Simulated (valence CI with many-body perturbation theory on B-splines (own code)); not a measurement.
Ladder of approximations for Mt28+

Computed by valence CI with perturbative core correlation (CI+MBPT): three valence electrons over a frozen Dirac-Fock core [Xe] 4f14 5d10, a basis of 8 s, 8 p, 9 d, 9 f, 6 g, 3 h, 2 i functions for each j, with the one-electron correlation potential Σ1, the two-electron term Σ2, the three-electron term Σ3, Breit, model QED; selected CI, second order for the rest, scaled by the run's own slope (own B-spline code, finite nucleus).

The last digits are not significant, and no measured levels were compared; by estimate large intervals hold to a few tenths of a per cent, small ones and those within an open d or f shell to about a per cent. Core correlation moves these levels by up to 13000 cm⁻¹, and in measured spectra 5 to 20 % of such shifts remained as error; rates that hang on mixing are uncertain with them. The start configuration was taken from a lighter ion of the sequence.

Each rung adds one term. CI alone is the Dirac-Coulomb CI over the frozen core; QED comes last and gives the full result, which names the levels. Energies are above (5f5/2^3) J=9/2 on the same rung, in cm⁻¹. A blank means that the level has no clear partner on that rung.

Levels are named by their leading jj configuration (3d3/2^4 stands for four electrons in 3d with j = 3/2), which in mixed levels can hold well under half, so a name can repeat and another be missing. Letters in brackets count levels of one name in rising energy.

```
                     Level  CI alone     Σ1     Σ2    Σ3  Breit    QED    Full
           (5f5/2^3) J=3/2     25120    +60  -1073  +227   +293   +5.3   24634
           (5f5/2^3) J=5/2     40938    +14  -1369  +130   +381   +135   40228
        (5f5/2^2 6s) J=7/2     30977  -2729  +8398  +285  +5275  +5771   47977
(5f5/2^2 5f7/2) J=11/2 [a]     48861  +1208   +713   +58  -1451   +213   49603
        (5f5/2^2 6s) J=9/2     39005  -2699  +9482  +225  +5161  +5758   56932
        (5f5/2^2 6s) J=3/2     46700  -2646  +7965  +270  +5398  +5780   63468
 (5f5/2^2 5f7/2) J=9/2 [a]     63271  +1196   +544  -130  -1313   +207   63775
        (5f5/2^2 6s) J=5/2     52946  -2640  +8560  +248  +5349  +5768   70231
    (5f5/2^2 5f7/2) J=13/2     72388  +1373   -398   +24  -1818   +236   71804
 (5f5/2^2 5f7/2) J=5/2 [a]     71893  +1237   -304   +51  -1131   +217   71963
 (5f5/2^2 5f7/2) J=3/2 [a]     71443  +1263    +71  +473  -1075   +217   72391
 (5f5/2^2 5f7/2) J=7/2 [a]     74009  +1256   +171  -133  -1275   +216   74244
 (5f5/2^2 5f7/2) J=7/2 [b]     84548  +1308   -953  +100  -1164   +252   84091
    (5f5/2^2 5f7/2) J=15/2     87061  +1388  -1929   +37  -1985   +232   84803
 (5f5/2^2 5f7/2) J=5/2 [b]                   -2719  +233   -646   +312   92506
     (5f5/2^2 5f7/2) J=1/2     93201  +1306  -1444  +538  -1092   +216   92725
 (5f5/2^2 5f7/2) J=3/2 [b]     93771  +1284  -1608  +329  -1057   +215   92934
(5f5/2^2 5f7/2) J=11/2 [b]     96211  +1349  -2167  +313  -1548   +226   94384
 (5f5/2^2 5f7/2) J=9/2 [b]    103123  +1556  -2028   +76  -1607   +255  101376
```

The middle columns are the shifts that each term adds.

Problem. How does the ionisation energy move along the ladder, and which term matters most?

Solution. CI alone 731.83, + Σ1 734.84, + Σ2 737.29, + Σ3 737.27, + Breit 737.15, + QED 737.24 eV. The largest step is Σ1, 3.00 eV.

The run behind this took 2.5 min of wall time on one thread of Intel Xeon at 2.3 GHz. The host was shared, so the time is rough.
